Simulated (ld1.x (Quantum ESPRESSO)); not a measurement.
# Logarithmic derivatives: Zr (Z = 40), PAW

ld1.x (Quantum ESPRESSO) 7.5 input, shortened:

```
&input
   title='Zr', zed=40., rel=1, dft='PBE', iswitch=3,
   config='[Kr] 4d2 4f-2 5s1 5p0'
 /
 &inputp
   pseudotype=3, lpaw=.true., tm=.true., lloc=-1, rcloc=2.70,
   nlcc=.false.,
   which_augfun='BESSEL', rmatch_augfun=1.55
 /
7
4S  1  0   2.00   0.00  1.55  2.05  0.0
5S  2  0   1.00   0.00  1.55  2.05  0.0
4P  2  1   6.00   0.00  1.85  2.15  0.0
5P  3  1   0.00   0.00  1.85  2.15  0.0
4D  3  2   2.00   0.00  2.50  3.15  0.0
4D  3  2   0.00   1.80  2.50  3.15  0.0
4F  4  3  -2.00   0.45  1.95  2.55  0.0
 &test
   configts(1)='4s2 4p6 4d2 5s1 5p0'
 /
```

The phase is arctan(r·u′/u) with u = r·R(r), unwrapped; energies in Ry, scanned from -6 to 5 Ry. A pole is an energy at which the radial function vanishes at the test radius. The pseudo phase is shifted by a multiple of π to meet the all-electron one at the reference energy, and phase errors are pseudo minus all-electron; the curves can meet again beyond the range given. Levels narrower than the energy grid can be missing from the lists of poles.

| channel | radius (bohr) | reference energy (Ry) | poles, all-electron | poles, pseudo | unbroken range about the reference energy with phases within 0.05 rad | phase error 1 Ry above the reference energy (rad) |
| --- | --- | --- | --- | --- | --- | --- |
| s | 3.42 | -0.73 | -4.48, 0.40 | -4.48, 0.40 | below 2.3 | -0.000 |
| p | 3.42 | -0.46 | -2.86, 1.22 | -2.86, 1.21 | below 3.1 | -0.000 |
| d | 3.42 | -0.73 | -0.52, 2.81 | -0.52, 2.75 | below 0.7 | -0.014 |
| f | 3.42 | 0.45 | 1.56, 4.81 | 1.59 | below 2.3 | +0.006 |

Phases in the s channel:

| E (Ry) | all-electron | pseudo |
| --- | --- | --- |
| -6.00 | 1.438 | 1.438 |
| -5.48 | 1.430 | 1.430 |
| -4.96 | 1.419 | 1.419 |
| -4.44 | -1.709 | -1.709 |
| -3.92 | -1.743 | -1.743 |
| -3.40 | -1.763 | -1.763 |
| -2.88 | -1.791 | -1.791 |
| -2.36 | -1.834 | -1.834 |
| -1.84 | -1.915 | -1.915 |
| -1.32 | -2.134 | -2.134 |
| -0.80 | -3.396 | -3.396 |
| -0.28 | -4.473 | -4.473 |
| 0.24 | -4.677 | -4.678 |
| 0.76 | -4.774 | -4.775 |
| 1.28 | -4.856 | -4.859 |
| 1.80 | -4.974 | -4.981 |
| 2.32 | -5.282 | -5.331 |
| 2.84 | -6.745 | -6.929 |
| 3.36 | -7.517 | -7.563 |
| 3.88 | -7.690 | -7.715 |
| 4.40 | -7.765 | -7.786 |
| 4.92 | -7.811 | -7.832 |

The calculation behind this took 2.6 s (wall time) on one thread (processor not recorded).
